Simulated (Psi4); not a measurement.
Intended: HfO$_{2}$, charge +1, doublet, at a GFN2-xTB geometry (such geometries of metal compounds can be far from the true shape) (the multiplicity is a formal guess) (core potentials on Hf), PBE0/def2-SVP in Psi4.

The Psi4 input:
```
memory 2 GB

molecule mol {
1 2
  Hf    0.133532   -0.001500    0.157271
  O     0.492261    0.253488   -1.633513
  O    -1.694045   -0.239990    0.218076
}

set basis def2-svp
set reference uks
set e_conv df

energy('pbe0')
print_variables()
```

Output, abridged:

```
Error: option E_CONV is not contained in the list of available options.

Error: option E_CONV is not contained in the list of available options.

Did you mean?

Did you mean?

Traceback (most recent call last):
  File "psi4", line 375, in <module>
  File "<string>", line 24, in <module>

RuntimeError:
Fatal Error: E_CONV is not a valid option.
The most recent 5 function calls were:

psi::PsiException::PsiException(std::__cxx11::basic_string<char, std::char_traits<char>, std::allocator<char> >, char const*, int)

Printing out the relevant lines from the Psithon --> Python processed input file:
      O    -1.694045   -0.239990    0.218076
    ""","mol")
    core.IO.set_default_namespace("mol")
    core.set_global_option("BASIS", "def2-svp")
    core.set_global_option("REFERENCE", "uks")
--> core.set_global_option("E_CONV", "df")
    energy('pbe0')
    print_variables()

!----------------------------------------------------------------------------------!
!                                                                                  !
! Fatal Error: E_CONV is not a valid option.                                       !
! The most recent 5 function calls were:                                           !
! psi::PsiException::PsiException(std::__cxx11::basic_string<char,                 !
!     std::char_traits<char>, std::allocator<char> >, char const*, int)            !
!                                                                                  !
!----------------------------------------------------------------------------------!
```

Diagnose this run.

An option was typed that Psi4 doesn't have. The program stops before any SCF cycle: `Fatal Error: E_CONV is not a valid option.`. Mend: drop it, or use the name from the manual with a value that fits.
```diff
 set reference uks
-set e_conv df
```
The mended run converges to -197.85203 Eh.
